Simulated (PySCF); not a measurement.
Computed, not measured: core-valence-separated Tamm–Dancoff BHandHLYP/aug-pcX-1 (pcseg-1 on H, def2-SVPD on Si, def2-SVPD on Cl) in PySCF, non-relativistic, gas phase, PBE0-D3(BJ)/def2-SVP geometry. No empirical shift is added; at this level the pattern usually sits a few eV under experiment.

Main lines of an unknown, eV (oscillator strength): C K: 285.2 (0.067), 285.6 (0.013), 285.9 (0.032), 286.1 (0.034), 286.2 (0.034). Listed: the first five lines at most of each edge with a tenth or more of its strongest line's intensity; roots within 0.03 eV on the same or equivalent atoms are summed. Only the lowest roots were sought, and the top ones are left out.

Problem. Which candidate gives them?
A. `[SiH3][C@H]1C[C@H](Cl)C1`
B. `C(Cl)C(C[SiH3])=C`
C. `[SiH]1(CCCC1)Cl`

Solution. A. 

- `[SiH3][C@H]1C[C@H](Cl)C1`: C K: 285.2 (0.067), 285.6 (0.013), 285.9 (0.032), 286.1 (0.034), 286.2 (0.034). First C line listed at 285.2 eV, hole on the sp3 C–Cl carbon.
- `Cl[SiH]1CCCC1`: C K: 285.3 (0.024), 285.6 (0.015), 285.6 (0.015), 285.6 (0.012), 285.7 (0.017). First C line listed at 285.3 eV, hole on the sp3 carbon bound to silicon.
- `C=C(C[SiH3])CCl`: C K: 282.5 (0.056), 283.0 (0.062), 284.8 (0.064), 285.6 (0.009), 285.7 (0.009). First C line listed at 282.5 eV, hole on the terminal =CH2 carbon (1s→π*).

One conformer each; other structures than these candidates weren't tested.

Run times: 3 timed runs behind this (inputs of 15 atoms) took 26 to 52 s of wall time each, on one thread (processor not recorded).
